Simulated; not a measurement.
The numbers below are computed, except where a source is named.
Bi, configuration [Xe] 4f14 5d10 6p3 7p2 (not the ground configuration). Level of theory: scalar-relativistic Kohn-Sham, LDA (Slater exchange, Perdew-Wang correlation), spin-polarised, spherical densities, finite nucleus; open shells are filled with parallel spins first (spin-orbit coupling, left out, can overturn this in heavy ions); Fermi nuclear charge, rms radius 5.5211 fm (a radial shooting solver on a logarithmic mesh with Libxc functionals).

Normalised radial functions P(r) = r R(r), r in bohr:

```
   r/bohr * 5p down, o 5d down, + 6p up (the largest magnitude, 1.2, reaches the edge; | marks zero, & curves that meet)
 0.001178                             &
 0.001648                             &
 0.002288                             &
 0.003201                             &
  0.00448                             &*
 0.006219                             &*
 0.008702                             o+*
  0.01218                             o+ *
   0.0169                             o +  *
  0.02365                             |o+    *
  0.03284                             | o+   *
  0.04595                             | + o *
   0.0643                             +*    o
  0.08926                       *   + |       o
   0.1249                   *     +   |      o
   0.1748                        *   +|o
   0.2426                     o       |  +     *
   0.3395                 o           |    +         *
   0.4713                         o   +*
   0.6595        *             +      |           o
   0.9229  *                    +     |                     o
    1.281            *                |   +                o
    1.793                       *     |           o +
    2.489                            *|    o          +
    3.483                             *o        +
    4.873                             &   +
    6.765                             &+
    9.467                             &
    13.25                             &
    18.39                             &
```

5p down: eigenvalue -107.99 eV, 3 radial nodes at r = 0.0683, 0.197, 0.476 bohr, <r> = 0.946 bohr, 90 % of the charge inside 1.36 bohr. 5d down: eigenvalue -38.698 eV, 2 radial nodes at r = 0.180, 0.511 bohr, <r> = 1.21 bohr, 90 % of the charge inside 1.81 bohr. 6p up: eigenvalue -13.424 eV, 4 radial nodes at r = 0.0681, 0.195, 0.463, 1.13 bohr, <r> = 2.57 bohr, 90 % of the charge inside 3.74 bohr.

Run time: the run behind this took 0.39 s (wall time) on one thread (processor not recorded).
